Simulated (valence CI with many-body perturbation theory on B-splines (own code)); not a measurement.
**Db XLI: E2, M1 decay**

Calculated by relativistic CI+MBPT: five valence electrons over a frozen Dirac-Fock core [Kr] 4d10 4f14, radial functions for each j: 9 s, 9 p, 8 d, 6 f, 3 g, 1 h, with the one-electron correlation potential Σ1, the two-electron term Σ2, the three-electron term Σ3, Breit, model QED; selected CI, second order for the rest (own B-spline code, finite nucleus).

The last digits are not significant, and no measured levels were compared; by estimate large intervals hold to a few tenths of a per cent, small ones and those within an open d or f shell to about a per cent. The list stops below the first excitations out of the core. The start configuration was taken from a lighter ion of the sequence.

Lines 1 to 6 of 6 in falling wavelength, among levels below 301.79 eV, chosen from the decays that carry over 1 % of a level's rate. Wavelengths and rates use the calculated energies. Electric multipoles are in the length gauge, E1 and E2 with the static RPA response of the core. S is in atomic units (e²a₀⁴ for E2 and M2, e²a₀⁶ for E3), for M1 in squared Bohr magnetons. Weak lines are less certain than strong ones. Lines between different terms over intervals too small for the method are left out, as are lines whose strength nearly cancels.

Levels are named by their leading jj configuration (3d3/2^4 stands for four electrons in 3d with j = 3/2), which in mixed levels can hold well under half, so a name can repeat and another be missing.

```json
{"λ vac (Å)": "74.38", "Upper": "(5s^2 5p1/2 5p3/2^2) J=3/2", "Lower": "(5s^2 5p1/2^2 5p3/2) J=3/2", "Type": "M1", "A (s⁻¹)": "4.03e+07", "S (a.u.)": "2.46e+00"}
{"λ vac (Å)": "74.38", "Upper": "(5s^2 5p1/2 5p3/2^2) J=3/2", "Lower": "(5s^2 5p1/2^2 5p3/2) J=3/2", "Type": "E2", "A (s⁻¹)": "3.07e+06", "S (a.u.)": "2.49e-02"}
{"λ vac (Å)": "72.62", "Upper": "(5s^2 5p1/2 5p3/2^2) J=5/2", "Lower": "(5s^2 5p1/2^2 5p3/2) J=3/2", "Type": "E2", "A (s⁻¹)": "1.14e+07", "S (a.u.)": "1.24e-01"}
{"λ vac (Å)": "72.62", "Upper": "(5s^2 5p1/2 5p3/2^2) J=5/2", "Lower": "(5s^2 5p1/2^2 5p3/2) J=3/2", "Type": "M1", "A (s⁻¹)": "6.84e+06", "S (a.u.)": "5.83e-01"}
{"λ vac (Å)": "70.38", "Upper": "(5s^2 5p1/2 5p3/2^2) J=1/2", "Lower": "(5s^2 5p1/2^2 5p3/2) J=3/2", "Type": "M1", "A (s⁻¹)": "2.25e+07", "S (a.u.)": "5.80e-01"}
{"λ vac (Å)": "70.38", "Upper": "(5s^2 5p1/2 5p3/2^2) J=1/2", "Lower": "(5s^2 5p1/2^2 5p3/2) J=3/2", "Type": "E2", "A (s⁻¹)": "9.30e+06", "S (a.u.)": "2.87e-02"}
```

The run behind this took 4.2 min (wall time) on one thread of Arm Neoverse N1. The host was shared with other jobs.
